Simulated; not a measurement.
Am XLV, 51 electrons, occupied as [Kr] 4d10 4f5. Calculated with a radial shooting solver on a logarithmic mesh with Libxc functionals: non-relativistic Kohn-Sham, PBE, spin-polarised, spherical densities, point nucleus; open shells are filled with parallel spins first (spin-orbit coupling, left out, can overturn this in heavy ions); relativity is left out, which matters for an element this heavy.

Normalised radial functions P(r) = r R(r), r in bohr:

r	4s up	4d down
0.0006734	0.1053	0.0000
0.0008561	0.1315	0.0000
0.001088	0.1634	0.0000
0.001384	0.2018	0.0001
0.001759	0.2472	0.0002
0.002236	0.2995	0.0003
0.002842	0.3578	0.0007
0.003642	0.4215	0.0013
0.00463	0.4815	0.0027
0.005886	0.5310	0.0053
0.007483	0.5569	0.0103
0.009513	0.5411	0.0198
0.01209	0.4621	0.0375
0.01537	0.2993	0.0695
0.01954	0.0429	0.1254
0.02484	-0.2898	0.2185
0.03158	-0.6354	0.3640
0.04015	-0.8736	0.5727
0.05104	-0.8473	0.8361
0.06489	-0.4385	1.1039
0.08249	0.3023	1.2646
0.1049	1.0508	1.1542
0.1333	1.2818	0.6298
0.1708	0.5871	-0.3254
0.2172	-0.7441	-1.3449
0.2761	-1.8723	-1.9772
0.3509	-2.0578	-1.9061
0.4461	-1.3914	-1.2795
0.5672	-0.5902	-0.5822
0.721	-0.1480	-0.1669
0.9166	-0.0196	-0.0269

4s up: eigenvalue -2857.6 eV, 3 radial nodes at r = 0.0202, 0.0754, 0.191 bohr, <r> = 0.332 bohr, 90 % of the charge inside 0.468 bohr. 4d down: eigenvalue -2470.4 eV, 1 radial node at r = 0.158 bohr, <r> = 0.318 bohr, 90 % of the charge inside 0.463 bohr.

Timing: the calculation behind this needed 0.15 s of wall time on one thread (processor not recorded).
